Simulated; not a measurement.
All-electron atom: Fr in [Rn] 7s1 (the NIST ground configuration). Calculated with a radial shooting solver on a logarithmic mesh with Libxc functionals: scalar-relativistic Kohn-Sham, LDA (Slater exchange, Perdew-Wang correlation), spin-polarised, spherical densities, point nucleus; open shells are filled with parallel spins first (spin-orbit coupling, left out, can overturn this in heavy ions); hard spherical wall at 1.5 bohr.

Unscreened Slater integrals over Kohn-Sham orbitals (eV). They are taken over the spin-up orbitals. Empty in this configuration: 6d.

integral    value
F0(7s,7s)  27.510
F0(7s,6p)  26.922
G1(7s,6p)  3.3123
F0(7s,6s)  26.588
G0(7s,6s)  2.7397
F0(7s,5d)  27.265
G2(7s,5d)  2.7700
F0(7s,6d)  27.453
G2(7s,6d)  3.8258
F0(6p,6p)  26.586
F2(6p,6p)  12.872
F0(6p,6s)  26.275
G1(6p,6s)  16.346
F0(6p,5d)  26.828
F2(6p,5d)  13.130
G1(6p,5d)  3.9795
G3(6p,5d)  4.5152
F0(6p,6d)  27.045
F2(6p,6d)  12.729
G1(6p,6d)  16.452
G3(6p,6d)  9.9257
F0(6s,6s)  26.020
F0(6s,5d)  26.561
G2(6s,5d)  5.3069
F0(6s,6d)  26.677
G2(6s,6d)  10.877
F0(5d,5d)  27.695
F2(5d,5d)  15.705
F4(5d,5d)  11.165
F0(5d,6d)  27.276
F2(5d,6d)  13.076
F4(5d,6d)  8.4318
G0(5d,6d)  2.8304
G2(5d,6d)  4.2696
G4(5d,6d)  4.1976
F0(6d,6d)  27.594
F2(6d,6d)  12.760
F4(6d,6d)  8.6287

Timing: the run behind this took 0.35 s on one thread (processor not recorded).
